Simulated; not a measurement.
Consider the redistribution: `B[SiH2][SiH](N)F` + `NCBCl` → `B[SiH2]CN` + `N[SiH](F)BCl`.

Program: an electronic-structure code. Geometries: PBE0-D4/def2-TZVP. ΔE: electronic, gas phase. CCSD(T)/CBS is the MP2 limit (def2-TZVPP, def2-QZVPP) plus CCSD(T) − MP2 in def2-TZVPP, frozen cores. One conformer a species, not always the lowest.

```csv
species,CCSD/def2-TZVPP energy (Eh)
`B[SiH2][SiH](N)F`,-761.54545
`NCBCl`,-580.22147
`B[SiH2]CN`,-411.27479
`N[SiH](F)BCl`,-930.47414
```

**Question.** Work out ΔE.

**Answer.** ΔE = (-411.27479) + (-930.47414) − (-761.54545) − (-580.22147) = 0.01799 Eh = +47.2 kJ/mol. CCSD(T)/CBS gives +49.7 kJ/mol.

Largest T1 diagnostic among the species: 0.014.

In def2-TZVPP, CCSD(T) changes the Hartree–Fock value by +9.0 kJ/mol (the triples alone add +2.0 kJ/mol) and MP2 changes it by +9.9 kJ/mol.

Wall times of runs on species here: PBE0-D4/def2-TZVP vibrational analysis (3 runs), 1.7 to 4.3 min each. They ran on 2 to 4 threads of various Arm Neoverse and Intel Xeon processors. Shared hosts; development build.
